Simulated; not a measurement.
The aim was a calculation of C4H14Al2, singlet, geometry from GFN2-xTB (such geometries of metal compounds can be far from the true shape) with CAM-B3LYP/6-31G.

Input for the program:
Input:
```yaml
crystal:
  periodic: [false, false, false]
  atoms:
    - {symbol: Al, position_ang: [1.36068379, -0.00874425, 0.08239344]}
    - {symbol: Al, position_ang: [-1.36167762, 0.00791567, -0.08425422]}
    - {symbol: H, position_ang: [0.00661748, 1.18780302, -0.00765991]}
    - {symbol: C, position_ang: [2.19472768, -0.02086470, 1.88365853]}
    - {symbol: H, position_ang: [1.90189814, -0.90029766, 2.46978552]}
    - {symbol: H, position_ang: [1.91019012, 0.85382829, 2.48063812]}
    - {symbol: H, position_ang: [3.28987636, -0.02567624, 1.83810465]}
    - {symbol: C, position_ang: [2.12419662, -0.00330748, -1.74790725]}
    - {symbol: H, position_ang: [2.73829243, -0.87229556, -2.00601736]}
    - {symbol: H, position_ang: [2.71856573, 0.88111670, -2.00052324]}
    - {symbol: H, position_ang: [1.26849300, -0.01021766, -2.43879073]}
    - {symbol: H, position_ang: [-0.00718686, -1.18830093, 0.00122638]}
    - {symbol: C, position_ang: [-2.11584703, 0.03358452, 1.74970375]}
    - {symbol: H, position_ang: [-2.73232241, -0.83057098, 2.01819569]}
    - {symbol: H, position_ang: [-2.70440477, 0.92264563, 1.99943210]}
    - {symbol: H, position_ang: [-1.25575621, 0.02762513, 2.43519371]}
    - {symbol: C, position_ang: [-2.20209636, -0.00871587, -1.88245068]}
    - {symbol: H, position_ang: [-1.93195572, -0.90282293, -2.45716230]}
    - {symbol: H, position_ang: [-1.89838133, 0.85062038, -2.49214396]}
    - {symbol: H, position_ang: [-3.29689191, 0.01313537, -1.83411484]}
basis:
  gaussian:
    orbitals: 6-31G
hamiltonian:
  xc: cam_b3lyp
total_charge: 0.5
```

Output, abridged:

```
Error: invalid value for `total_charge`: a molecule in open space takes a whole number
```

Problem. What went wrong, and how is it mended?

Solution. The charge isn't a whole number. The program stops before any SCF cycle: `Error: invalid value for 'total_charge': a molecule in open space takes a whole number`. Mend: a whole number.
```diff
   xc: cam_b3lyp
-total_charge: 0.5
```
The mended run converges to -645.53917 Eh.
